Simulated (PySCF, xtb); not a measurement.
C₃H₈OSi, SMILES OC1([SiH3])CC1.

GFN2-xTB (xtb 6.7.1) at its own geometry gives an orbital gap of 5.29 eV and a dipole moment of 1.56 D.

The structure is a stationary point at B3LYP-D3(BJ)/def2-SVP. This is a generated structure with no PubChem entry under its InChIKey; it may be hypothetical. One conformer was computed; it need not be the lowest.

What does PySCF with PBE/def2-TZVP give? (The exact figures need the calculation; the answer reports its results.)

gap 5.66 eV (levels -5.96 and -0.29 eV), dipole 1.23 D.
